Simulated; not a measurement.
The gold ion Au2+, 77 electrons, occupied as [Xe] 4f14 5d9.

All-electron calculation, Dirac Kohn-Sham, PBE, spin-unpolarised, spherical densities, finite nucleus; open shells fill j = l - 1/2 first; Fermi nuclear charge, rms radius 5.4371 fm. Program: a radial shooting solver on a logarithmic mesh with Libxc functionals.

Energy parts (eV):
| part | energy |
|---|---|
| total | -518178.12 |
| kinetic | 594889.34 |
| electron-nucleus | -1303203.69 |
| Hartree | 200062.69 |
| exchange-correlation | -9926.47 |

Orbitals (lengths in bohr, moments of r in powers of bohr; r(max) is where P^2 peaks):
orbital  occ.  eigenvalue (eV)   r(max)  small-component weight
1s1/2       2        -80631.20  0.01042                9.00e-02
2s1/2       2        -14233.75  0.06039                2.06e-02
2p1/2       2        -13654.40  0.04446                2.07e-02
2p3/2       4        -11818.93  0.05184                1.84e-02
3s1/2       2        -3375.681   0.1699                6.88e-03
3p1/2       2        -3114.198   0.1586                6.83e-03
3p3/2       4        -2709.172   0.1735                6.17e-03
3d3/2       4        -2273.492   0.1352                6.05e-03
3d5/2       6        -2186.434   0.1393                5.87e-03
4s1/2       2        -749.4942   0.3832                2.33e-03
4p1/2       2        -637.7769   0.3814                2.24e-03
4p3/2       4        -540.6538   0.4122                1.98e-03
4d3/2       4        -357.5060   0.4052                1.78e-03
4d5/2       6        -339.4160   0.4147                1.71e-03
5s1/2       2        -129.5335   0.8492                5.86e-04
4f5/2       6        -104.5933   0.3733                1.34e-03
4f7/2       8        -100.7814   0.3779                1.31e-03
5p1/2       2         -93.2677   0.8972                5.01e-04
5p3/2       4         -76.7103   0.9770                4.23e-04
5d3/2       4         -28.3052    1.181                2.40e-04
5d5/2       5         -26.6022    1.218                2.23e-04

The highest occupied level is 5d5/2 at -26.602 eV. The electron density at the nucleus is 2.143e+06 e/bohr^3. The density falls to 0.001 e/bohr^3 at r = 3.51 bohr. For comparison, the ionisation energy in NIST's Atomic Spectra Database is 30 eV (theoretical). In exact Kohn-Sham theory the highest level is minus the ionisation energy, but local and semilocal functionals leave it too shallow, through self-interaction and a potential that decays too fast; potentials with the right tail come closer. Summed over all electrons, <r^2> = 42.28 bohr^2, which gives a Langevin (diamagnetic) susceptibility term of -33.5 x 10^-6 cm^3/mol.

Run on one thread of a shared host, so times are rough (Arm Neoverse V2): 0.15 s of CPU time, 0.15 s wall, 15 iterations on 2254 mesh points.

Beside tabulated values, note that spin-unpolarised runs miss the spin-polarisation part of the exchange energy of open shells.
